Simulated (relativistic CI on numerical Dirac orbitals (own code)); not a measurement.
**Electric-dipole transitions in At XXXVII**

Method of calculation: Dirac-Coulomb-Breit CI, separate exchange-only KLI orbitals for each configuration, model QED (radiative potential, 1s self-energy scaled to tabulated hydrogen-like ionisation energies), unscaled Slater integrals (own radial code, finite nucleus).

Configurations in the expansion (outside the closed core [Ar] 3d10): 4s²4p⁶4d¹⁰4f³, 4s²4p⁶4d⁹4f⁴, 4s²4p⁶4d¹⁰4f²5s, 4s²4p⁵4d¹⁰4f⁴, 4s²4p⁶4d¹⁰4f²5p, 4s²4p⁶4d¹⁰4f5s², 4s²4p⁶4d¹⁰4f5s5p, 4s²4p⁶4d¹⁰4f²5d, 4s4p⁶4d¹⁰4f⁴, 4s²4p⁶4d⁹4f³5s, 4s²4p⁶4d⁹4f²5s², 4s²4p⁶4d¹⁰4f²6s, 4s4p⁶4d¹⁰4f²5s². Levels of other configurations are missing.

```csv
λ vac (Å),Lower,Upper,A (s⁻¹),log gf,S velocity/length
43.736,4s²4p⁶4d¹⁰4f³ ⁴I°9/2 [1],4s²4p⁶4d⁹4f⁴ ⁴G9/2 [196],8.18e+09,-1.63,0.77
43.769,4s²4p⁶4d¹⁰4f³ ⁴I°9/2 [1],4s²4p⁶4d⁹4f⁴ ⁴I9/2 [194],1.72e+11,-0.31,0.71
43.812,4s²4p⁶4d¹⁰4f³ ⁴I°9/2 [1],4s²4p⁶4d⁹4f⁴ ⁴H7/2 [190],1.16e+10,-1.57,0.62
43.900,4s²4p⁶4d¹⁰4f³ ⁴I°9/2 [1],4s²4p⁶4d⁹4f⁴ ⁴H11/2 [181],3.56e+09,-1.91,0.67
43.904,4s²4p⁶4d¹⁰4f³ ⁴I°9/2 [1],4s²4p⁶4d⁹4f⁴ ⁴G9/2 [180],3.53e+09,-1.99,0.72
43.939,4s²4p⁶4d¹⁰4f³ ⁴I°9/2 [1],4s²4p⁶4d⁹4f⁴ ⁴G7/2 [179],3.85e+10,-1.05,0.62
43.977,4s²4p⁶4d¹⁰4f³ ⁴I°9/2 [1],4s²4p⁶4d⁹4f⁴ ⁴F7/2 [174],3.90e+09,-2.04,0.61
44.041,4s²4p⁶4d¹⁰4f³ ⁴I°9/2 [1],4s²4p⁶4d⁹4f⁴ ⁴G7/2 [170],6.46e+10,-0.82,0.62
44.156,4s²4p⁶4d¹⁰4f³ ⁴I°9/2 [1],4s²4p⁶4d⁹4f⁴ ²G9/2 [161],4.81e+09,-1.85,0.60
44.206,4s²4p⁶4d¹⁰4f³ ⁴I°9/2 [1],4s²4p⁶4d⁹4f⁴ ⁴G9/2 [158],2.34e+09,-2.16,0.66
44.245,4s²4p⁶4d¹⁰4f³ ⁴I°9/2 [1],4s²4p⁶4d⁹4f⁴ ⁴H7/2 [155],4.73e+09,-1.95,0.60
44.285,4s²4p⁶4d¹⁰4f³ ⁴I°9/2 [1],4s²4p⁶4d⁹4f⁴ ⁴G7/2 [152],1.16e+10,-1.57,0.66
44.709,4s²4p⁶4d¹⁰4f³ ⁴F°3/2 [2],4s²4p⁶4d⁹4f⁴ ⁴F5/2 [200],5.25e+09,-2.02,0.68
44.727,4s²4p⁶4d¹⁰4f³ ⁴F°3/2 [2],4s²4p⁶4d⁹4f⁴ ⁴D3/2 [199],7.19e+09,-2.06,0.69
44.814,4s²4p⁶4d¹⁰4f³ ⁴I°9/2 [1],4s²4p⁶4d⁹4f⁴ ⁴I9/2 [120],1.97e+10,-1.23,0.68
44.829,4s²4p⁶4d¹⁰4f³ ⁴F°3/2 [2],4s²4p⁶4d⁹4f⁴ ⁴D1/2 [191],2.62e+10,-1.80,0.55
44.887,4s²4p⁶4d¹⁰4f³ ⁴I°11/2 [3],4s²4p⁶4d⁹4f⁴ ⁴G9/2 [196],1.18e+10,-1.45,0.64
44.921,4s²4p⁶4d¹⁰4f³ ⁴I°11/2 [3],4s²4p⁶4d⁹4f⁴ ⁴I9/2 [194],3.29e+09,-2.00,0.75
44.923,4s²4p⁶4d¹⁰4f³ ⁴F°3/2 [2],4s²4p⁶4d⁹4f⁴ ⁴F5/2 [182],5.07e+09,-2.04,0.82
45.060,4s²4p⁶4d¹⁰4f³ ⁴I°11/2 [3],4s²4p⁶4d⁹4f⁴ ⁴H11/2 [181],2.04e+09,-2.13,0.47
45.151,4s²4p⁶4d¹⁰4f³ ⁴F°3/2 [2],4s²4p⁶4d⁹4f⁴ ⁴G5/2 [162],4.30e+09,-2.10,0.79
45.410,4s²4p⁶4d¹⁰4f³ ⁴F°3/2 [2],4s²4p⁶4d⁹4f⁴ ²F5/2 [145],4.87e+09,-2.04,0.72
45.425,4s²4p⁶4d¹⁰4f³ ⁴G°5/2 [4],4s²4p⁶4d⁹4f⁴ ⁴H7/2 [190],1.19e+10,-1.53,0.74
45.507,4s²4p⁶4d¹⁰4f³ ⁴I°11/2 [3],4s²4p⁶4d⁹4f⁴ ⁴H13/2 [148],1.75e+09,-2.12,0.80
45.561,4s²4p⁶4d¹⁰4f³ ⁴G°5/2 [4],4s²4p⁶4d⁹4f⁴ ⁴G7/2 [179],4.01e+09,-2.00,0.87
45.671,4s²4p⁶4d¹⁰4f³ ⁴G°5/2 [4],4s²4p⁶4d⁹4f⁴ ⁴G7/2 [170],4.16e+09,-1.98,0.96
45.686,4s²4p⁶4d¹⁰4f³ ²G°9/2 [5],4s²4p⁶4d⁹4f⁴ ⁴H11/2 [181],4.78e+09,-1.75,0.85
45.728,4s²4p⁶4d¹⁰4f³ ⁴F°3/2 [2],4s²4p⁶4d⁹4f⁴ ⁴P5/2 [129],3.34e+09,-2.20,0.64
45.916,4s²4p⁶4d¹⁰4f³ ²G°7/2 [9],4s²4p⁶4d⁹4f⁴ ⁴G9/2 [196],8.44e+09,-1.57,0.78
45.952,4s²4p⁶4d¹⁰4f³ ²G°7/2 [9],4s²4p⁶4d⁹4f⁴ ⁴I9/2 [194],6.18e+09,-1.71,0.89
45.954,4s²4p⁶4d¹⁰4f³ ⁴F°5/2 [7],4s²4p⁶4d⁹4f⁴ ⁴H7/2 [190],3.88e+09,-2.01,0.84
46.050,4s²4p⁶4d¹⁰4f³ ⁴F°5/2 [7],4s²4p⁶4d⁹4f⁴ ⁴F5/2 [182],6.27e+09,-1.92,0.70
46.093,4s²4p⁶4d¹⁰4f³ ⁴F°5/2 [7],4s²4p⁶4d⁹4f⁴ ⁴G7/2 [179],1.08e+10,-1.56,0.72
46.135,4s²4p⁶4d¹⁰4f³ ⁴F°5/2 [7],4s²4p⁶4d⁹4f⁴ ⁴F7/2 [174],3.82e+09,-2.01,0.72
46.141,4s²4p⁶4d¹⁰4f³ ²G°9/2 [5],4s²4p⁶4d⁹4f⁴ ²I11/2 [149],2.80e+09,-1.97,0.74
46.159,4s²4p⁶4d¹⁰4f³ ²G°9/2 [5],4s²4p⁶4d⁹4f⁴ ²I11/2 [147],4.43e+09,-1.77,0.70
46.174,4s²4p⁶4d¹⁰4f³ ²K°15/2 [10],4s²4p⁶4d⁹4f⁴ ²L17/2 [197],2.75e+09,-1.80,0.71
46.230,4s²4p⁶4d¹⁰4f³ ⁴I°13/2 [6],4s²4p⁶4d⁹4f⁴ ⁴L15/2 [153],3.35e+09,-1.76,0.89
46.263,4s²4p⁶4d¹⁰4f³ ⁴I°9/2 [1],4s²4p⁶4d⁹4f⁴ ⁴K11/2 [63],1.79e+09,-2.16,1.05
46.282,4s²4p⁶4d¹⁰4f³ ⁴I°13/2 [6],4s²4p⁶4d⁹4f⁴ ²I11/2 [149],2.52e+09,-2.01,0.63
46.295,4s²4p⁶4d¹⁰4f³ ²K°15/2 [10],4s²4p⁶4d⁹4f⁴ ⁴K17/2 [186],5.61e+09,-1.49,0.79
46.378,4s²4p⁶4d¹⁰4f³ ²G°7/2 [9],4s²4p⁶4d⁹4f⁴ ²G9/2 [161],5.60e+09,-1.74,0.67
46.549,4s²4p⁶4d¹⁰4f³ ⁴I°9/2 [1],4s²4p⁶4d⁹4f⁴ ⁶G7/2 [59],5.12e+09,-1.88,0.60
46.578,4s²4p⁶4d¹⁰4f³ ⁴G°7/2 [11],4s²4p⁶4d⁹4f⁴ ⁴F9/2 [178],9.01e+09,-1.53,0.73
46.703,4s²4p⁶4d¹⁰4f³ ⁴G°5/2 [4],4s²4p⁶4d⁹4f⁴ ⁴F5/2 [110],3.95e+09,-2.11,0.49
```

Terms are leading LS components. Brackets give the number of a level in order of energy, since labels repeat. The list gives strong lines, with weight on those to low levels, among the lowest 200 of 2977 levels, so that lines to higher ones, which can be the strongest, are missing. Levels whose partners in the same complex of configurations lie outside the list can be far off, and so can their lines. Rates are taken at the computed energies, electric ones in the length gauge. A velocity-to-length ratio far from 1 marks an uncertain rate.

At this charge energies of transitions that change n are usually good to better than 1 %, and those within a shell (Δn = 0) to a few per cent. Terms inside the open d or f shell come out 10 to 20 % too wide with unscaled integrals.

LS names give the leading component of a level, which can be under half, so a name can repeat, a term be missing and a line seem to break the LS rules.

Cost: the run behind this took 4 s on one thread (processor not recorded).
